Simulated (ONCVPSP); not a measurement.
# Configuration tests for Ra (Z = 88) (ONCV)

ONCVPSP 4.0.1 input, shortened (lines: element, Z, core and valence counts, functional; n l f; lmax; l rc ep ncon nbas qcut; lloc lpopt rc5 dvloc0; l nproj debl; icmod fcfact rcfact), PBE, scalar-relativistic:

```
  Ra 88.00   13    3        4      upf
    1    0    2.00
    2    0    2.00
    2    1    6.00
    3    0    2.00
    3    1    6.00
    3    2   10.00
    4    0    2.00
    4    1    6.00
    4    2   10.00
    4    3   14.00
    5    0    2.00
    5    1    6.00
    5    2   10.00
    6    0    2.00
    6    1    6.00
    7    0    2.00
    2
    0    3.00    0.00    4    7    3.20
    1    3.35    0.00    5    9    5.10
    2    3.20    0.41    3    7    3.00
    4    5    2.60   -1.00
    0    2    1.80
    1    1    1.20
    2    2    4.00
    1    0.60    0.00
```

In the d channel the program set the typed energies aside and used 0.050, 4.050 Ha.

Energies are relative to the spin-unpolarised reference configuration 6s2 6p6 7s2; without spin polarisation the order of configurations can differ from experiment.

```json
{"valence configuration": "6s2 6p6 7s0", "charge": "+2", "ΔE all-electron (eV)": "15.593", "error AE − PS (meV)": "-7.2"}
{"valence configuration": "6s2 6p6 6d1 7s1", "charge": "0", "ΔE all-electron (eV)": "1.981", "error AE − PS (meV)": "-73"}
```

Q: What are ΔE and the potential's error for 6s2 6p6 7s1?

A: ΔE = 5.446 eV all-electron; the error (AE − PS) is -1.4 meV.

Q: What are ΔE and the potential's error for 6s2 6p6 7s1.5?

A: ΔE = 2.169 eV all-electron; the error (AE − PS) is -0.4 meV.

Levels in the configuration 6s2 6p6 7s1.5:

| level | all-electron (eV) | pseudo (eV) |
| --- | --- | --- |
| 6s | -37.676 | -37.682 |
| 6p | -19.265 | -19.263 |
| 7s | -5.423 | -5.424 |

Note: no bound ghost flagged; GHOST(+) flagged for s at 46.2 eV, d at 89.6 eV.

Timing: the ONCVPSP run behind this took 5.1 s of wall time on one thread (processor not recorded).
